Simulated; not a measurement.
Start from `BN=CO` and change one atom or group to get `O/C=N/[SiH3]`.

PBE0-D4/def2-TZVP geometries, multiplicity 1. Each molecule was computed in one conformer, which needn't be the lowest.

```json
{"property": "LUMO energy (ωB97M-V/def2-TZVPP) / eV", "`BN=CO`": "1.65"}
{"property": "size of the dipole moment (PBE/def2-TZVPP) / D", "`BN=CO`": "1.41"}
{"property": "size of the dipole moment (B3LYP/def2-TZVPP) / D", "`BN=CO`": "1.28"}
{"property": "HOMO–LUMO gap (PBE/def2-TZVPP) / eV", "`BN=CO`": "5.42"}
{"property": "HOMO–LUMO gap (B3LYP/def2-TZVPP) / eV", "`BN=CO`": "7.23"}
{"property": "HOMO energy (ωB97M-V/def2-TZVPP) / eV", "`BN=CO`": "-10.05"}
```

**Question.** What does the change do to each property? (Estimate.)

**Answer.** Computed: 
```csv
property,`O/C=N/[SiH3]`,shift
LUMO energy (ωB97M-V/def2-TZVPP) / eV,2.12,0.47
size of the dipole moment (PBE/def2-TZVPP) / D,0.64,-0.77
size of the dipole moment (B3LYP/def2-TZVPP) / D,0.57,-0.71
HOMO–LUMO gap (PBE/def2-TZVPP) / eV,5.16,-0.26
HOMO–LUMO gap (B3LYP/def2-TZVPP) / eV,7.19,-0.04
HOMO energy (ωB97M-V/def2-TZVPP) / eV,-10.13,-0.08
```

The zero-point energy changes by 10.6 kJ/mol with +3 modes. Dipoles are sizes alone; their direction can turn.

B3LYP here is the variant with VWN-RPA as its local correlation; programs differ in this.

Positive LUMOs are unbound, so they and the gaps depend on the basis.

Wall-clock times of runs on species here (8 to 9 atoms): PBE0-D4/def2-TZVPP single point (2 runs), 2.9 to 3.5 s each; B97M-V/def2-TZVPP single point (2 runs), 11 to 12 s each; PBE0-D4/def2-TZVP relaxation (2 runs), 36 to 60 s each; PBE0-D4/def2-TZVP vibrational analysis (2 runs), 2 to 2.1 min each. They ran on 2 threads of Arm Neoverse N1 or Arm Neoverse V1. The hosts were shared, and the program was a development build.
